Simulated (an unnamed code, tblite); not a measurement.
Spin states of W(NCH)(CO)5 (C₆HNO₅W), formally d⁶, each relaxed with r2SCAN-D4/def2-SVP in the unnamed code. Electronic energies in the gas phase.

In the def2 sets W takes a core potential; there is no spin–orbit coupling. The xTB rows come from tblite. Correlated methods freeze 12 core orbitals; core or outer-core shells of W are correlated, in sets that lack core-valence functions. The rows differ in basis, and correlated rows in double-zeta sets carry the largest basis error.

Singlet geometry:

```tsv
atom	x (Å)	y (Å)	z (Å)
W1	-0.014	-0.150	0.281
N2	0.081	0.866	-1.619
C3	0.132	1.413	-2.642
H4	0.179	1.921	-3.593
C5	-0.102	-1.101	2.059
O6	-0.152	-1.646	3.077
C7	-2.080	-0.150	0.193
O8	-3.232	-0.161	0.165
C9	2.051	-0.162	0.391
O10	3.200	-0.180	0.473
C11	-0.056	1.668	1.265
O12	-0.081	2.670	1.833
C13	0.027	-1.980	-0.683
O14	0.048	-3.009	-1.199
```

Triplet geometry (Cs within 0.1 Å):

```xyz
14

W    -0.249   -0.031    0.343
N     1.118    0.115   -1.511
C     1.804    0.186   -2.439
H     2.446    0.250   -3.307
C    -1.458   -0.132    1.951
O    -2.150   -0.189    2.872
C     0.966   -1.723    0.722
O     1.384   -2.668    1.256
C    -1.099    1.704   -0.535
O    -1.806    2.616   -0.676
C    -1.554   -1.213   -0.729
O    -2.288   -1.875   -1.325
C     1.075    1.150    1.393
O     1.811    1.810    1.986
```

Only these spin states were relaxed. A quintet, which d6 allows, wasn't run and may lie lower.

Second-order perturbation terms are unreliable where d shells bring near-degenerate states, and here MP2/def2-SVP lies more than 0.4 eV from the median of the functionals without such a term.

Q: Estimate which spin state lies lowest at each of these levels, and by how much: GFN1-xTB; GFN2-xTB; HF/def2-SVP; LDA (SPW92)/def2-TZVP; PBE-D4/def2-TZVP; r2SCAN-D4/def2-TZVP; r2SCANh-D4/def2-TZVP; MP2/def2-SVP.

A: 
| level | triplet − singlet (kcal/mol) | lowest of these | remarks |
| --- | --- | --- | --- |
| GFN1-xTB | 73.0 | singlet | – |
| GFN2-xTB | 60.0 | singlet | – |
| HF/def2-SVP | 53.0 | singlet | test for broken spin undecided (singlet) |
| LDA (SPW92)/def2-TZVP | 68.2 | singlet | – |
| PBE-D4/def2-TZVP | 62.2 | singlet | – |
| r2SCAN-D4/def2-TZVP | 61.1 | singlet | – |
| r2SCANh-D4/def2-TZVP | 61.1 | singlet | – |
| MP2/def2-SVP | 81.1 | singlet | test for broken spin undecided (singlet) |

Change of the triplet − singlet gap on mixing in exact exchange, in kcal/mol: r2SCAN to r2SCANh (10 % exact exchange) 0.1. The xTB methods have no spin-polarisation term.

| state | donor atoms | mean metal–ligand distance (Å) | range (Å) | Mulliken spin on the metal (PBE0) |
| --- | --- | --- | --- | --- |
| singlet | 6 | 2.075 | 2.02–2.16 | 0 |
| triplet | 6 | 2.114 | 2.02–2.31 | 1.03 |

⟨S²⟩ at PBE0-D4/def2-TZVP: singlet 0.00 (pure 0.00), triplet 2.01 (pure 2.00).

Time and hardware: 16 timed runs behind this (inputs of 14 atoms), wall time, on 1 to 6 threads of Intel Xeon 6975P-C. Of these: MP2/def2-SVP single point in the unnamed code (2 runs), 2.1 to 6 s each on 6 threads; PBE-D4/def2-TZVP single point in the unnamed code (2 runs), 2.9 to 6 s each on 6 threads; r2SCAN-D4/def2-TZVP single point in the unnamed code (2 runs), 4.7 to 12 s each on 6 threads; r2SCANh-D4/def2-TZVP single point in the unnamed code (2 runs), 11 to 25 s each on 6 threads; r2SCAN-D4/def2-SVP relaxation in the unnamed code (2 runs), 11 to 43 s each on 6 threads. The times give a sense of scale, and aren't a controlled comparison. The hosts were shared, and the unnamed code was a development build.
